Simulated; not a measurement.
The protactinium ion Pa39+, configuration [Kr] 4d10 4f6. Method: Dirac Kohn-Sham, PBE, spin-unpolarised, spherical densities, point nucleus; open shells are shared between the two j in proportion to 2j + 1; computed with a radial shooting solver on a logarithmic mesh with Libxc functionals.

Spin-orbit splittings of the eigenvalues, e(l+1/2) - e(l-1/2), with zeta = 2 splitting/(2l+1) and mean radii in bohr:

shell  occ.  splitting (eV)  zeta (eV)  <r> j=l-1/2  <r> j=l+1/2
2p        6            3629       2419      0.04659      0.05668
3p        6           841.2      560.8       0.1401       0.1579
3d       10           171.9      68.74       0.1362       0.1415
4p        6           243.0      162.0       0.3105       0.3408
4d       10           47.58      19.03       0.3319       0.3403
4f        6           13.71      3.918       0.3153       0.3190

The run behind this took 0.14 s (wall time) on one thread (processor not recorded).
